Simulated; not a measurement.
Reactions of `[SeH][SiH]1BO1`.

Gas-phase electronic energies from the program, PBE0-D4/def2-TZVP geometries. CBS: MP2 limit from def2 TZ/QZ plus the TZ coupled-cluster correction, frozen cores. This one scheme is used for every species. Functionals use def2-TZVPP. def2 core potentials past Kr. For In, Se, Te outer-core shells are correlated without core-valence functions, which leaves a few kJ/mol of doubt a bond. Scalar relativity is left out up to krypton. One conformer a species, not always the lowest. Close contacts that the SMILES don't draw, and that count in the energies: Se···Al 2.70 Å in `[AlH2][CH2][SiH2][SeH]`.

| reaction | CCSD/CBS(def2) (kcal/mol) | ωB97M-V (kcal/mol) | ωB97X-V (kcal/mol) | MP2/CBS(def2) (kcal/mol) | CCSD(T)/CBS(def2) (kcal/mol) |
| --- | --- | --- | --- | --- | --- |
| `[SeH][SiH]1BO1` + `OCF` → `OC(F)[SeH]` + `B1O[SiH2]1` | 28.3 | 26.8 | 26.6 | 29.1 | 27.9 |
| `[SeH][SiH]1BO1` + SiH₄ → `[SiH3][SiH]1BO1` + H₂Se | 16.4 | 16.6 | 15.4 | 18.8 | 16.3 |
| `[SeH][SiH]1BO1` + `OC[SiH2][TeH]` → `OC[SiH]1BO1` + `[SeH][SiH2][TeH]` | 0.8 | 0.9 | 0.9 | 0.8 | 0.9 |
| `[SeH][SiH]1BO1` + `[F][InH][Cl]` → `[F][In]([Cl])[SeH]` + `B1O[SiH2]1` | -8.4 | -6.7 | -7.0 | -8.4 | -8.2 |
| `[SeH][SiH]1BO1` + `F[SiH2][CH2][AlH2]` → `[AlH2][CH2][SiH2][SeH]` + `F[SiH]1BO1` | -6.1 | -7.1 | -6.7 | -7.1 | -6.7 |

Largest T1 diagnostic: 0.017, for `B1O[SiH2]1`.

Wall times of runs on species here (3 to 11 atoms): PBE0-D4/def2-TZVPP single point (15 runs), 0.45 to 12 s each; PBE0-D4/def2-TZVP vibrational analysis (13 runs), 4.5 s to 5.5 min each. They ran on 2 to 4 threads of various AMD EPYC, Arm Neoverse and Intel Xeon processors (where recorded). Some hosts were shared with other jobs. The program was a development build.
